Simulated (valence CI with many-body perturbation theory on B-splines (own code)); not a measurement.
Results of a calculation; reference values are marked as such.
**Sg⁹²⁺: input, log and results**

Level of theory: relativistic CI+MBPT: four valence electrons over a frozen Dirac-Fock core [Ne], a basis of 11 s, 11 p, 10 d, 8 f, 5 g, 2 h functions for each j, with the one-electron correlation potential Σ1 (screened to all orders), the two-electron term Σ2, the three-electron term Σ3, Breit, model QED; selected single and double excitations, second order for the rest, scaled by the run's own slope (own B-spline code, finite nucleus).

Command, and the settings that its task file holds:

```sh
python run_cv.py task.json out
```

```
atom Sg  Z=106  mass_number=269  rms_radius_fm=5.9666
core [Ne]
valence 3s2 3p2
avg = 1
basis = M
breit = 1
cap = 32000
capref = 2000
cscale = 1
de = 0.0
dress = 0
eps = 2e-08
extrap = 1
h = 0.27
hh = 1
l2 = 3
lcore = 6
maxit = 60
n2 = 5
natural = 1
nlev = 150
nno = [5, 5, 5, 4, 2, 1]
nroot = 36
nsp = [6, 6, 5, 4, 3, 1]
pt2 = 1
qed = 1
rpa = 1
s1 = 1
s2 = 1
s3 = 1
screen = 1
tol = 2e-05
whole = 1
```

Problem. Roughly how long does this run take on one core of AMD EPYC 7R43 64-Core Processor (Zen 3), and how much memory?

Solution. 2.2 min on 1 thread of AMD EPYC 7R43 64-Core Processor (Zen 3), on a shared host, peak memory 0.89 GiB.

Log. The first blocks belong to the next ion, which gives the ionisation energy. Fields: 2J, parity (1 odd), roots, reference size, generating configurations, candidates as configurations/state functions, variational space P, stored matrix elements, Davidson steps; e2 is the range of second-order energies in hartree. The first line gives the box (bohr), its intervals, the orbitals and the steps of their self-consistent field. Window is the range of levels sought, series limit the energy at which the first omitted orbital would enter, core excitation an estimate of the first excitation out of the core, left out the lowest levels not solved, and shifts from estimates the range by which levels moved from their first estimate, all in cm⁻¹.

```
rmax 2.0 intervals 55 orbitals 83 references ['3s2 3p2', '3s2 3p 3d', '3s 3p3', '3s2 3d2', '3s 3p2 3d'] scf 2 t 1.1
2J=1 par=1 roots 2 ref 37 generators 2 cand 3184/4631 P 2090/3143 nnz 1.9e+06 it 5
2J=1 par=1 roots 2 ref 37 generators 3 cand 2406/3530 P 2482/3760 nnz 2.6e+06 it 4
   second order: generators 7 cand 3364/5169 e2 -0.00001 -0.00000
reference levels 1206, estimated 532, window 61662264 1/cm; series limit 114317570, core excitation 135139082
2J=0 par=0 roots 16 ref 63 generators 18 cand 19969/33971 P 4209/6400 nnz 2.6e+06 it 5
2J=0 par=0 roots 16 ref 63 generators 25 cand 19875/33941 P 16093/27166 nnz 3.5e+07 it 5
   second order: generators 38 cand 30710/58340 e2 -0.00006 -0.00000
2J=2 par=0 roots 23 ref 129 generators 16 cand 25027/95341 P 2090/6397 nnz 4.3e+06 it 5
2J=2 par=0 roots 23 ref 129 generators 24 cand 32514/123242 P 8946/31990 nnz 6.1e+07 it 7
   second order: generators 34 cand 39646/176935 e2 -0.00126 -0.00036
2J=4 par=0 roots 30 ref 167 generators 21 cand 21814/119633 P 2130/7288 nnz 5.6e+06 it 5
2J=4 par=0 roots 30 ref 167 generators 25 cand 21208/117552 P 7677/31995 nnz 6.6e+07 it 8
   second order: generators 32 cand 26323/181564 e2 -0.00320 -0.00096
2J=4 par=1 roots 25 ref 161 generators 18 cand 21751/119345 P 2003/7262 nnz 5.7e+06 it 6
2J=4 par=1 roots 25 ref 161 generators 21 cand 21207/117272 P 7355/31996 nnz 7e+07 it 7
   second order: generators 26 cand 20450/126259 e2 -0.00532 -0.00085
2J=2 par=1 roots 25 ref 133 generators 18 cand 22598/89366 P 2239/6399 nnz 4e+06 it 5
2J=2 par=1 roots 25 ref 133 generators 25 cand 25729/98643 P 9187/31999 nnz 6.2e+07 it 8
   second order: generators 35 cand 30034/123802 e2 -0.00242 -0.00057
2J=6 par=1 roots 20 ref 134 generators 14 cand 22131/132716 P 1828/6399 nnz 4.6e+06 it 5
2J=6 par=1 roots 20 ref 134 generators 17 cand 21462/130439 P 7141/31999 nnz 7e+07 it 8
   second order: generators 26 cand 25309/181550 e2 -0.00339 -0.00131
2J=6 par=0 roots 18 ref 124 generators 11 cand 22180/132663 P 1671/6388 nnz 4.9e+06 it 5
2J=6 par=0 roots 18 ref 124 generators 15 cand 21544/130178 P 6378/31995 nnz 7.5e+07 it 7
   second order: generators 19 cand 25999/190055 e2 -0.00412 -0.00106
2J=0 par=1 roots 11 ref 50 generators 13 cand 19869/33614 P 4171/6399 nnz 2.8e+06 it 4
2J=0 par=1 roots 11 ref 50 generators 18 cand 19748/33571 P 15063/25700 nnz 3.3e+07 it 5
   second order: generators 27 cand 19741/34608 e2 -0.00006 -0.00000
2J=8 par=0 roots 13 ref 79 generators 11 cand 21318/124822 P 2099/6394 nnz 4.4e+06 it 5
...
2J=10 par=1 roots 4 ref 36 generators 6 cand 16101/95667 P 6785/31996 nnz 8e+07 it 6
   second order: generators 10 cand 11370/70066 e2 -0.00057 -0.00025
2J=12 par=1 roots 1 ref 11 generators 2 cand 8465/51104 P 2062/6400 nnz 5.2e+06 it 4
2J=12 par=1 roots 1 ref 11 generators 2 cand 7335/47215 P 4333/19297 nnz 4.5e+07 it 4
   second order: generators 3 cand 11269/71698 e2 -0.00010 -0.00010
2J=12 par=0 roots 1 ref 8 generators 3 cand 10645/60504 P 2117/6396 nnz 4.8e+06 it 4
2J=12 par=0 roots 1 ref 8 generators 3 cand 9538/56611 P 4739/21079 nnz 5.2e+07 it 5
   second order: generators 5 cand 12516/75215 e2 -0.00010 -0.00010
left out: unestimated 87226279, estimated 64841925, shifts from estimates -55 to 100
operators 1.4
```

The Davidson iterations converged.

The last digits are not significant, and no measured levels were compared; by estimate large intervals hold to a few tenths of a per cent, small ones and those within an open d or f shell to about a per cent. Among the levels kept, up to 700 cm⁻¹ of a level comes from second order outside the variational space, and about a tenth of that is noise between levels of different J, which matters for small intervals.

```
Valence energy                            : -2508.752 hartree
Ionisation energy                         : 16590 eV (NIST: 16600 ± 400 eV (theoretical))
Reference configurations for the orbitals : 3s2 3p2, 3s2 3p 3d, 3s 3p3, 3s2 3d2, 3s 3p2 3d
Radial orbitals                           : 83
Box radius                                : 2.026 bohr
Largest variational space                 : 31999
Lowest levels                             : (3s^2 3p1/2^2) J=0 0.0, (3s^2 3p1/2 3p3/2) J=1 2183.8, (3s^2 3p1/2 3p3/2) J=2 2196.3, (3s 3p1/2^2 3p3/2) J=2 2494.9, (3s 3p1/2^2 3p3/2) J=1 2527.3, (3s^2 3p1/2 3d3/2) J=2 2531.5, (3s^2 3p1/2 3d3/2) J=1 2619.0, (3s 3p1/2^2 3d3/2) J=1 2851.0, (3s 3p1/2^2 3d3/2) J=2 2863.9, (3s^2 3p1/2 3d5/2) J=2 2988.1, (3s^2 3p1/2 3d5/2) J=3 2992.5, (3s 3p1/2^2 3d5/2) J=3 3300.4, (3s 3p1/2^2 3d5/2) J=2 3324.5, (3s^2 3p3/2^2) J=2 4395.4 eV
```

Levels are named by their leading jj configuration (3d3/2^4 stands for four electrons in 3d with j = 3/2), which in mixed levels can hold well under half, so a name can repeat and another be missing.
